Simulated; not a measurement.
Values are calculated unless marked as measured or tabulated.
Question: Ac LXI, 29 electrons, occupied as [Ar] 3d10 4s1. Level of theory: Dirac Kohn-Sham, PBE, spin-unpolarised, spherical densities, finite nucleus; Fermi nuclear charge, rms radius 5.6697 fm (a radial shooting solver on a logarithmic mesh with Libxc functionals).

Spin-orbit splittings of the eigenvalues, e(l+1/2) - e(l-1/2), with zeta = 2 splitting/(2l+1) and mean radii in bohr:

shell  occ.  splitting (eV)  zeta (eV)  <r> j=l-1/2  <r> j=l+1/2
2p        6            3268       2179      0.04819      0.05795
3p        6           782.3      521.5       0.1423       0.1586
3d       10               ?          ?       0.1365       0.1414
4p        0           276.8      184.5       0.2923       0.3149

Estimate the 3d splitting.

Answer: 164.7 eV (zeta = 65.88 eV).

The calculation behind this took 0.09 s of wall time on one thread (processor not recorded).
